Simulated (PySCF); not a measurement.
The PySCF input:
```python
from pyscf import gto, scf, dft

mol = gto.Mole()
mol.atom = '''
    C    -0.007850    1.377404   -0.513607
    S     0.002549   -0.002333    0.664816
    C     0.003874   -1.373765   -0.523307
    H    -0.009534    2.291986    0.069400
    H     0.883687    1.332437   -1.133295
    H    -0.903678    1.324796   -1.126468
    H     0.010004   -2.292417    0.053236
    H    -0.892387   -1.324474   -1.135809
    H     0.894977   -1.316832   -1.142635
'''
mol.basis = '6-31+g*'
mol.charge = 0
mol.spin = 0
mol.verbose = 4
mol.build()

mf = dft.RKS(mol)
mf.xc = 'pbe0'
mf = mf.density_fit(auxbasis='def2-universal-jkfit')
mf.kernel()
```

Task: What does this run give for the nuclear repulsion energy, number of basis functions, dipole moment, HOMO energy, Mulliken (on the basis functions themselves) charges in atom order?

Result: 
```yaml
nuclear_repulsion_energy: 110.9206 Eh
number_of_basis_functions: 70
dipole_moment: 1.83 D
HOMO energy: -6.25 eV
Mulliken (on the basis functions themselves) charges in atom order: C1 -0.86, S2 0.21, C3 -0.86, H4 0.26, H5 0.25, H6 0.25, H7 0.26, H8 0.25, H9 0.25
```
